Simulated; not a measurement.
Results of a calculation; reference values are marked as such.
Species: Sn+. Configuration: [Kr] 4d9 5s2 5p1 6s1 (not the ground configuration). Level of theory: scalar-relativistic Kohn-Sham, r2SCAN, spin-polarised, spherical densities, finite nucleus; open shells are filled with parallel spins first (spin-orbit coupling, left out, can overturn this in heavy ions); meta-GGA in the generalised Kohn-Sham scheme; Fermi nuclear charge, rms radius 4.6519 fm (a radial shooting solver on a logarithmic mesh with Libxc functionals).

Normalised radial functions P(r) = r R(r), r in bohr:

```
   r/bohr * 4d down (the largest magnitude, 1.06, reaches the edge; | marks zero)
 0.003453                             *
 0.005491                             *
 0.008734                             *
  0.01389                             *
  0.02192                             *
  0.03485                             |*
  0.05543                             |  *
  0.08816                             |     *
   0.1402                             |           *
   0.2212                             |             *
   0.3518                             |   *
   0.5596            *                |
     0.89  *                          |
    1.415           *                 |
    2.233                       *     |
    3.552                            *|
    5.649                             *
    8.984                             *
    14.29                             *
```

4d down: eigenvalue -44.130 eV, 1 radial node at r = 0.388 bohr, <r> = 1.06 bohr, 90 % of the charge inside 1.63 bohr.

The calculation behind this took 0.25 s (wall time) on one thread (processor not recorded).
